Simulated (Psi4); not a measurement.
Psi4 was given this input:
```
memory 2 GB

molecule {
0 2
C     0.04765939    0.08243276   -0.05118241
O     0.27214038    1.15850639   -0.57845970
O    -1.15674511   -0.20174152    0.49367599
H    -1.74941322    0.55735887    0.38773571
C     0.98018779   -0.98897084    0.06432854
H     0.69019151   -1.90286014    0.54732555
H     1.96897649   -0.86938916   -0.33566831
}

set {
  basis sto-3g
  reference uks
}

energy('tpss')
print_variables()
```

Question: What does this run give for the dipole moment, <S^2>, number of basis functions?

Answer: 
dipole moment: 0.90 D
<S^2>: 0.762
number of basis functions: 23

These values belong to the state on which the SCF converged, which isn't shown to be the lowest.

Question: Roughly what does it cost on one core?

Answer: about 25 core-seconds (a rough figure).
